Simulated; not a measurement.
**Nudged elastic band run: FH4MgOSi, charge +1**

Input file:

```yaml
crystal:
  periodic: [false, false, false]
  atoms:
    - { symbol: O, position_ang: [-0.854337, 0.091339, -0.352744] }
    - { symbol: Si, position_ang: [0.443273, 0.602196, 0.857271] }
    - { symbol: Mg, position_ang: [1.662114, -1.470336, -0.101606] }
    - { symbol: F, position_ang: [0.312583, -1.763543, -1.332892] }
    - { symbol: H, position_ang: [-1.564931, 0.656653, -0.721456] }
    - { symbol: H, position_ang: [-0.531469, -0.740201, -0.955942] }
    - { symbol: H, position_ang: [0.808634, 1.995287, 0.435415] }
    - { symbol: H, position_ang: [-0.275878, 0.628605, 2.171943] }
total_charge: 1
basis:
  gaussian: { orbitals: def2-SVP }
hamiltonian:
  xc: pbe
neb:
  order_check: false
  images: 5
  f_tol: 0.05
  max_iterations: 60
  initial_path: idpp
  max_displacement: 0.02
  optimiser: lbfgs
  final_atoms:
    - { symbol: O, position_ang: [-1.31378783, 0.54772935, -0.38266046] }
    - { symbol: Si, position_ang: [0.36090018, 0.42780909, 0.57319907] }
    - { symbol: Mg, position_ang: [1.56054943, -1.77495588, -0.21956388] }
    - { symbol: F, position_ang: [2.20702937, -3.25502143, -0.91557926] }
    - { symbol: H, position_ang: [-2.08267553, 0.95880843, 0.07324378] }
    - { symbol: H, position_ang: [-1.33803722, 0.82010451, -1.32682999] }
    - { symbol: H, position_ang: [0.89818382, 1.79984453, 0.27356341] }
    - { symbol: H, position_ang: [-0.29217324, 0.4756814, 1.92461632] }
```

Run as:

```bash
$ dft run input.yaml --threads 1 --pin off --max-ram 2048MiB --backend cpu --events-out ev --progress --plain --runs-dir out
```

Output, in part (warnings, iteration lines, the closing report on the highest movable image, with atoms numbered from 0):

```
NEB end point (image 0): max|allowed force component| = 9.364e-3 eV/Å (the criterion of neb.relax_end_points is 1.000e-2)
NEB end point (image 6): max|allowed force component| = 5.999e-3 eV/Å (the criterion of neb.relax_end_points is 1.000e-2)
NEB iter   1: max|band force component| = 2.059e0 eV/Å  barrier→ = 0.4937 eV  barrier← = 0.2249 eV  Δτ_max = 0.0200 Å  (187 SCF iters)
NEB iter   2: max|band force component| = 8.687e-1 eV/Å  barrier→ = 0.4330 eV  barrier← = 0.1643 eV  Δτ_max = 0.0196 Å  (140 SCF iters)
NEB iter   3: max|band force component| = 5.672e-1 eV/Å  barrier→ = 0.4102 eV  barrier← = 0.1415 eV  Δτ_max = 0.0087 Å  (142 SCF iters)
NEB iter   4: max|band force component| = 3.303e-1 eV/Å  barrier→ = 0.4011 eV  barrier← = 0.1323 eV  CI = image 3  Δτ_max = 0.0065 Å  (141 SCF iters)
NEB iter   5: max|band force component| = 3.109e-1 eV/Å  barrier→ = 0.3954 eV  barrier← = 0.1267 eV  CI = image 3  Δτ_max = 0.0142 Å  (141 SCF iters)
NEB iter   6: max|band force component| = 3.888e-1 eV/Å  barrier→ = 0.3857 eV  barrier← = 0.1170 eV  CI = image 3  Δτ_max = 0.0062 Å  (142 SCF iters)
NEB iter   7: max|band force component| = 2.252e-1 eV/Å  barrier→ = 0.3825 eV  barrier← = 0.1138 eV  CI = image 3  Δτ_max = 0.0057 Å  (142 SCF iters)
NEB iter   8: max|band force component| = 2.112e-1 eV/Å  barrier→ = 0.3798 eV  barrier← = 0.1110 eV  CI = image 3  Δτ_max = 0.0200 Å  (135 SCF iters)
NEB iter   9: max|band force component| = 2.730e-1 eV/Å  barrier→ = 0.3727 eV  barrier← = 0.1040 eV  CI = image 3  Δτ_max = 0.0048 Å  (142 SCF iters)
NEB iter  10: max|band force component| = 1.484e-1 eV/Å  barrier→ = 0.3714 eV  barrier← = 0.1027 eV  CI = image 3  Δτ_max = 0.0015 Å  (134 SCF iters)
NEB iter  11: max|band force component| = 1.032e-1 eV/Å  barrier→ = 0.3708 eV  barrier← = 0.1020 eV  CI = image 3  Δτ_max = 0.0102 Å  (94 SCF iters)
NEB iter  12: max|band force component| = 1.621e-1 eV/Å  barrier→ = 0.3684 eV  barrier← = 0.0997 eV  CI = image 3  Δτ_max = 0.0029 Å  (140 SCF iters)
NEB iter  13: max|band force component| = 9.489e-2 eV/Å  barrier→ = 0.3676 eV  barrier← = 0.0989 eV  CI = image 3  Δτ_max = 0.0015 Å  (137 SCF iters)
NEB iter  14: max|band force component| = 6.986e-2 eV/Å  barrier→ = 0.3673 eV  barrier← = 0.0985 eV  CI = image 3  Δτ_max = 0.0074 Å  (96 SCF iters)
NEB iter  15: max|band force component| = 1.227e-1 eV/Å  barrier→ = 0.3665 eV  barrier← = 0.0977 eV  CI = image 3  Δτ_max = 0.0022 Å  (140 SCF iters)
NEB iter  16: max|band force component| = 6.541e-2 eV/Å  barrier→ = 0.3660 eV  barrier← = 0.0973 eV  CI = image 3  Δτ_max = 0.0027 Å  (109 SCF iters)
NEB iter  17: max|band force component| = 7.423e-2 eV/Å  barrier→ = 0.3657 eV  barrier← = 0.0970 eV  CI = image 3  Δτ_max = 0.0011 Å  (102 SCF iters)
NEB iter  18: max|band force component| = 4.769e-2 eV/Å  barrier→ = 0.3656 eV  barrier← = 0.0969 eV  CI = image 3  Δτ_max = 0.0200 Å  (91 SCF iters)
NEB iter  19: max|band force component| = 1.174e-1 eV/Å  barrier→ = 0.3656 eV  barrier← = 0.0968 eV  CI = image 3  Δτ_max = 0.0200 Å  (27 SCF iters)
NEB iter  20: max|band force component| = 1.284e-1 eV/Å  barrier→ = 0.3654 eV  barrier← = 0.0966 eV  CI = image 3  Δτ_max = 0.0200 Å  (137 SCF iters)
NEB iter  21: max|band force component| = 1.049e-1 eV/Å  barrier→ = 0.3651 eV  barrier← = 0.0964 eV  CI = image 3  Δτ_max = 0.0200 Å  (137 SCF iters)
NEB iter  22: max|band force component| = 7.078e-2 eV/Å  barrier→ = 0.3649 eV  barrier← = 0.0962 eV  CI = image 3  Δτ_max = 0.0200 Å  (139 SCF iters)
NEB iter  23: max|band force component| = 3.845e-2 eV/Å  barrier→ = 0.3648 eV  barrier← = 0.0960 eV  CI = image 3  Δτ_max = 0.0200 Å  (139 SCF iters)
NEB iter  24: max|band force component| = 1.015e-1 eV/Å  barrier→ = 0.3647 eV  barrier← = 0.0959 eV  CI = image 3  Δτ_max = 0.0200 Å  (29 SCF iters)
NEB iter  25: max|band force component| = 5.738e-2 eV/Å  barrier→ = 0.3646 eV  barrier← = 0.0959 eV  CI = image 3  Δτ_max = 0.0200 Å  (141 SCF iters)
NEB iter  26: max|band force component| = 3.055e-2 eV/Å  barrier→ = 0.3645 eV  barrier← = 0.0958 eV  CI = image 3  Δτ_max = 0.0000 Å  (277 SCF iters)
Total energy: -18125.31854235 eV, -666.0931706491 hartree
Atom 0 at    -1.025296     0.445011    -0.278758 Å, force     0.013213     0.001137     0.012650 eV/Å
Atom 1 at     0.569964     0.448096     0.792831 Å, force    -0.003420    -0.004214    -0.000058 eV/Å
Atom 2 at     1.452529    -1.828579    -0.112220 Å, force    -0.003086    -0.006016    -0.000236 eV/Å
Atom 3 at     0.711469    -2.633709    -1.497877 Å, force     0.007669    -0.002395    -0.004027 eV/Å
Atom 4 at    -1.692909     1.166073    -0.246011 Å, force     0.000682    -0.002907    -0.002576 eV/Å
Atom 5 at    -1.051759     0.010729    -1.160528 Å, force    -0.014088     0.003271    -0.004411 eV/Å
Atom 6 at     1.152976     1.772493     0.387120 Å, force    -0.000138     0.002762     0.003061 eV/Å
Atom 7 at    -0.116986     0.619887     2.115431 Å, force    -0.000832     0.008364    -0.004404 eV/Å
Dipole moment:     0.023538     0.661617     0.528986 e Å
```

It converged. The band force fell under the threshold earlier too, but the program's further tests of the path sent the band on. Another band between the same ends (5 images) ends at a top of the same energy, where a vibrational analysis finds 1 clearly imaginary mode. Limits of this set-up: the dipole of an ion depends on the origin.

Final band (atoms are numbered from 1 in the order of the input):

| image | path coordinate (Å) | energy (eV) | dihedral H6–O1–Si2–Mg3 (°) |
| --- | --- | --- | --- |
| 0 | 0.00 | 0.00 | -5 |
| 1 | 0.52 | 0.16 | -11 |
| 2 | 1.05 | 0.33 | -21 |
| 3 | 1.56 | 0.36 | -30 |
| 4 | 2.21 | 0.33 | -47 |
| 5 | 2.85 | 0.29 | -60 |
| 6 | 3.50 | 0.27 | -76 |

Time of the run: 3.5 min on 1 thread of Intel(R) Xeon(R) 6975P-C (Granite Rapids), with other jobs on the host, peak memory 0.17 GiB.
